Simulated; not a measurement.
Species: H$_{2}$Zn, SMILES `[ZnH2]` with one electron removed (charge 1, multiplicity 2), formula H2Zn.

Task: How many basis functions does frozen-core CCSD(T)/def2-TZVPP // PBE0-D3(BJ)/def2-TZVP use, how many core orbitals are frozen, and how many electrons are correlated?

Result: 92 basis functions and 5 frozen orbitals, which leaves 21 correlated electrons. Core time is of the order of seconds.
